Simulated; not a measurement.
Computed with an electronic-structure code on PBE0-D4/def2-TZVP structures; ΔE is electronic, products minus reactants. CCSD(T)/CBS adds triple-zeta CCSD(T) − MP2 to the extrapolated MP2 energy (def2 sets, frozen cores). This one scheme is used for every species. DFT in def2-TZVPP. B3LYP here is the variant with VWN-RPA as its local correlation; programs differ in this. Each species was taken in one conformer, which may not be the lowest.

Consider the ligand exchange at the Al–C bond: `C#[C][AlH][F]` + silanol → `[F][AlH][O][SiH3]` + acetylene.

| level | ΔE (kJ/mol) |
| --- | --- |
| BHLYP-D4 | -110.1 |
| B3LYP | -102.8 |
| SCS-MP2/def2-TZVPP | -104.3 |
| MP2/def2-QZVPP | -103.8 |

Question: What does CCSD(T)/CBS give? (An estimate is asked.)

Answer: Computed: -102.6 kJ/mol. The listed levels differ from it by -7.5, -0.2, -1.7, -1.2 kJ/mol.

Largest T1 diagnostic among the species: 0.013.

At CCSD(T), def2-SVP lies −6.0 kJ/mol from the extrapolated value and def2-TZVPP +0.3 kJ/mol. Leaving LDA and LC-ωPBE aside and taking each functional with its dispersion term where it has one, the values, not all of them listed here, spread over 20.0 kJ/mol, from BHLYP-D4 to revPBE-D4. LDA lies −6.6 kJ/mol from PBE without D4. From BLYP to BHLYP (50 % exact exchange), in def2-TZVPP and without D4, ΔE moves by −8.6 kJ/mol.

CCSD(T)/CBS has its own doubt, a few kJ/mol and more with outer-core shells, so smaller differences from it don't rank the levels.

Wall-clock times of runs on species here (4 to 8 atoms): CCSD(T)/def2-SVP single point (4 runs), 0.25 to 2.7 s each; PBE-D4/def2-TZVPP single point (4 runs), 0.4 to 3 s each; MP2/def2-QZVPP single point (2 runs), 4.3 to 10 s each; PBE0-D4/def2-TZVP vibrational analysis (4 runs), 6 to 98 s each. They ran on 2 threads of AMD EPYC 7R13 (where recorded). Some hosts were shared with other jobs. The program was a development build.
